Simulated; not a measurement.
Values are calculated unless marked as measured or tabulated.
Charge is removed step by step from the 7s1/2 level of neutral tennessine, starting from [Rn] 5f14 6d10 7s2 7p5. Level of theory: Dirac Kohn-Sham, LDA (Slater exchange, Perdew-Wang correlation), spin-unpolarised, spherical densities, point nucleus; open shells fill j = l - 1/2 first (a radial shooting solver on a logarithmic mesh with Libxc functionals).

\begin{tabular}{lrrr}
removed (e) & E - E(0) (eV) & eigenvalue (eV) & E minus straight line (eV) \\ \hline
0 & 0.000 & -24.327 & 0.000 \\
0.25 & 6.364 & -26.600 & -0.889 \\
0.5 & 13.307 & -28.961 & -1.198 \\
0.75 & 20.850 & -31.396 & -0.908 \\
1 & 29.011 & -33.896 & 0.000 \\
\end{tabular}

Removing the whole electron costs 29.011 eV by Delta-SCF, against 24.327 eV from minus the eigenvalue at the starting occupation. Slater's transition state (half an electron removed) gives 28.961 eV. Integrating minus the eigenvalue over the occupation (Janak's theorem) gives 29.011 eV. The mean slope of the eigenvalue, de/dn, is 9.57 eV per electron.

Time and hardware: 5 timed runs behind this took 0.23 to 0.35 s of wall time each (median 0.25 s), on one thread (processor not recorded).
